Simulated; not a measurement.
Results of a calculation; reference values are marked as such.
Isoelectronic series with 17 electrons, all held in the configuration [Ne] 3s2 3p5, which need not be the ground one along the series. Level of theory: scalar-relativistic Kohn-Sham, r2SCAN, spin-unpolarised, spherical densities, finite nucleus; meta-GGA in the generalised Kohn-Sham scheme; Fermi nuclear charge, rms radius of each element as measured or else 0.836 A^(1/3) + 0.57 fm (a radial shooting solver on a logarithmic mesh with Libxc functionals). Total energies (hartree) and mean radii <r> (bohr):

| ion | E (hartree) | 3p | 3s |
|---|---|---|---|
| Cl | -461.58495 | 1.837 | 1.545 |
| Ti5+ | -846.74893 | 0.9959 | 0.9559 |
| Co10+ | -1355.11596 | 0.7008 | 0.6962 |
| Ge15+ | -1988.32379 | 0.5427 | 0.5479 |
| Rb20+ | -2748.69978 | 0.4430 | 0.4513 |
| Mo25+ | -3639.15288 | 0.3741 | 0.3831 |
| Ag30+ | -4663.20864 | 0.3235 | 0.3321 |
| Te35+ | -5825.06148 | 0.2847 | 0.2925 |
| La40+ | -7129.6890 | 0.2539 | 0.2607 |
| Sm45+ | -8582.9172 | 0.2289 | 0.2345 |
| Ho50+ | -10191.6801 | 0.2081 | 0.2126 |
| Hf55+ | -11964.0868 | 0.1905 | 0.1939 |
| Ir60+ | -13909.8720 | 0.1754 | 0.1777 |
| Pb65+ | -16040.4638 | 0.1624 | 0.1634 |
| Fr70+ | -18369.4601 | 0.1509 | 0.1508 |
| U75+ | -20913.7180 | 0.1408 | 0.1394 |
| Bk80+ | -23694.9660 | 0.1318 | 0.1291 |
| No85+ | -26737.2253 | 0.1236 | 0.1196 |
| Bh90+ | -30073.3024 | 0.1163 | 0.1109 |

Cost: 19 timed runs behind this took 0.04 to 2.7 s of wall time each (median 0.05 s), on one thread of Arm Neoverse V2. The hosts were shared with other jobs, which can slow a run.
